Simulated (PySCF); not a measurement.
Members of one family of related compounds. Computed, not measured: TDDFT PBE0/def2-SVPD, vertical, gas phase, core orbitals frozen in the response in PySCF. Geometries: PBE0-D3(BJ)/def2-SVP; one conformer of each isolated species. Triplets are in the Tamm–Dancoff approximation. Relativistic effects are left out although some hold elements past zinc.

Problem. Rank by computed lowest singlet excitation energy, lowest first.
A. `C1C=[O+][Ga@H-]([O]C=1)[O]C(C)C`
B. `[H]/N=[CH]/[Ga@@H-]1[O]C=CC=[O+]1`
C. `[O+]1[Ga@@H-]([N](C)C)[O]C=CC=1`
D. `[SiH3][N]([SiH3])[Ga@@H-]1[O]C=CC=[O+]1`

Solution. C (2.71 eV), B (3.57 eV), D (3.91 eV), A (4.11 eV).

```tsv
SMILES	S1 (eV)	first f ≥ 0.01 (nm)	α (au)	gap (eV)	f (S1)	LUMO (eV)	S1 mainly
C[N](C)[Ga@H-]1[O]C=CC=[O+]1	2.71	457	104.4	3.60	0.017	-2.13	H→L (100%)
[H]/N=[CH]/[Ga@@H-]1[O]C=CC=[O+]1	3.57	257	87.3	4.61	0.005	-2.05	H→L (94%)
[SiH3][N]([SiH3])[Ga@@H-]1[O]C=CC=[O+]1	3.91	269	128.2	4.82	0.006	-2.40	H→L (95%)
CC(C)[O][Ga@H-]1[O]C=CC=[O+]1	4.11	289	109.5	5.11	0.009	-2.21	H→L (86%)
```

H and L stand for HOMO and LUMO.

- `C[N](C)[Ga@H-]1[O]C=CC=[O+]1`: Löwdin shares by element: HOMO nitrogen 57%, carbon 20% or more, gallium 5% (atoms not listed hold the other 18%); LUMO carbon 50% or more, oxygen 32% (atoms not listed hold the other 18%).
- `[H]/N=[CH]/[Ga@@H-]1[O]C=CC=[O+]1`: Löwdin shares by element: HOMO nitrogen 32%, carbon 21% or more, gallium 10%, hydrogen 7% or more (atoms not listed hold the other 29%); LUMO carbon 50% or more, oxygen 31% (atoms not listed hold the other 19%).
- `[SiH3][N]([SiH3])[Ga@@H-]1[O]C=CC=[O+]1`: Löwdin shares by element: HOMO nitrogen 52%, silicon 21%, hydrogen 6% or more (atoms not listed hold the other 21%); LUMO carbon 51% or more, oxygen 32% (atoms not listed hold the other 17%).
- `CC(C)[O][Ga@H-]1[O]C=CC=[O+]1`: Löwdin shares by element: HOMO oxygen 61% or more, carbon 25% or more; LUMO carbon 51% or more, oxygen 32% or more (atoms not listed hold the other 17%).

Run times: 4 timed runs behind this (TDDFT PBE0/def2-SVPD; inputs of 14 to 21 atoms) took 8.1 to 23 min of wall time each, on one thread of various Arm Neoverse and Intel Xeon processors. The hosts were shared with other jobs.
